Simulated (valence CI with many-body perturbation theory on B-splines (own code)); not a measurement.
Results of a calculation; reference values are marked as such.
**From CI to CI+MBPT in Rf33+**

Level of theory: configuration interaction combined with many-body perturbation theory (CI+MBPT): three valence electrons over a frozen Dirac-Fock core [Xe] 4f14, a basis of 9 s, 9 p, 10 d, 8 f, 5 g, 3 h, 1 i functions for each j, with the one-electron correlation potential Σ1 (screened to all orders), the two-electron term Σ2, the three-electron term Σ3, Breit, model QED; selected single and double excitations, second order for the rest (own B-spline code, finite nucleus).

The last digits are not significant, and no measured levels were compared; by estimate large intervals hold to a few tenths of a per cent, small ones and those within an open d or f shell to about a per cent. Only levels of the ground parity were solved; by the run's estimate the other parity begins above the list, which can be wrong where configurations are misplaced.

Each rung adds one term. CI alone is the Dirac-Coulomb CI over the frozen core; QED comes last and gives the full result, which names the levels. Energies are above (5d3/2^3) J=3/2 on the same rung, in eV.

Levels are named by their leading jj configuration (3d3/2^4 stands for four electrons in 3d with j = 3/2), which in mixed levels can hold well under half, so a name can repeat and another be missing. Letters in brackets count levels of one name in rising energy.

| Level | CI alone | Σ1 | Σ2 | Σ3 | Breit | QED | Full |
| --- | --- | --- | --- | --- | --- | --- | --- |
| (5d3/2^2 5d5/2) J=5/2 [a] | 22.738 | +0.2138 | +0.0677 | +0.0093 | -0.3608 | +0.0575 | 22.726 |
| (5d3/2^2 5d5/2) J=3/2 | 24.278 | +0.2120 | +0.0140 | +0.0296 | -0.3491 | +0.0569 | 24.242 |
| (5d3/2^2 5d5/2) J=7/2 | 25.982 | +0.2183 | -0.1023 | -0.0127 | -0.3894 | +0.0580 | 25.754 |
| (5d3/2^2 5d5/2) J=9/2 | 26.083 | +0.2169 | -0.1876 | +0.0043 | -0.3995 | +0.0573 | 25.774 |
| (5d3/2^2 5d5/2) J=1/2 | 25.866 | +0.2133 | -0.0122 | +0.0255 | -0.3556 | +0.0572 | 25.794 |
| (5d3/2^2 5d5/2) J=5/2 [b] | 32.560 | +0.2205 | -0.1607 | -0.0377 | -0.3621 | +0.0588 | 32.279 |
| (5d3/2 5d5/2^2) J=7/2 [a] | 48.036 | +0.4261 | +0.1346 | +0.0059 | -0.7224 | +0.1146 | 47.995 |
| (5d3/2 5d5/2^2) J=9/2 | 49.670 | +0.4302 | +0.0134 | +0.0116 | -0.7498 | +0.1153 | 49.490 |
| (5d3/2 5d5/2^2) J=3/2 [a] | 50.547 | +0.4265 | +0.1974 | -0.0104 | -0.7029 | +0.1149 | 50.572 |
| (5d3/2 5d5/2^2) J=1/2 | 51.391 | +0.4271 | +0.1603 | +0.0157 | -0.7100 | +0.1152 | 51.399 |
| (5d3/2 5d5/2^2) J=5/2 [a] | 51.797 | +0.4239 | -0.0120 | -0.0347 | -0.7053 | +0.1141 | 51.583 |
| (5d3/2 5d5/2^2) J=11/2 | 52.602 | +0.4320 | -0.2002 | -0.0019 | -0.7706 | +0.1152 | 52.176 |
| (5d3/2 5d5/2^2) J=5/2 [b] | 54.566 | +0.4325 | -0.0381 | -0.0435 | -0.7254 | +0.1158 | 54.307 |
| (5d3/2 5d5/2^2) J=7/2 [b] | 54.759 | +0.4294 | -0.1421 | -0.0329 | -0.7340 | +0.1148 | 54.394 |
| (5d3/2 5d5/2^2) J=3/2 [b] | 60.013 | +0.4325 | +0.1389 | -0.0668 | -0.7024 | +0.1160 | 59.931 |
| (5d5/2^3) J=9/2 | 74.798 | +0.6418 | +0.2005 | -0.0078 | -1.0930 | +0.1728 | 74.712 |
| (5d5/2^3) J=3/2 | 78.228 | +0.6395 | +0.2343 | -0.0342 | -1.0593 | +0.1725 | 78.180 |
| (5d5/2^3) J=5/2 | 81.024 | +0.6377 | +0.3669 | -0.0702 | -1.0529 | +0.1721 | 81.078 |

The middle columns are the shifts that each term adds.

Problem. How does the ionisation energy move along the ladder, and which term matters most?

Solution. CI alone 1071.8, + Σ1 1074.4, + Σ2 1075.6, + Σ3 1075.6, + Breit 1074.8, + QED 1074.9 eV. The largest step is Σ1, 2.5 eV. NIST lists 1073 ± 5 eV (theoretical).

Cost: the calculation behind this took 58 s of wall time on one thread of Intel Xeon 6975P-C (Granite Rapids). The host was shared, so the time is rough.
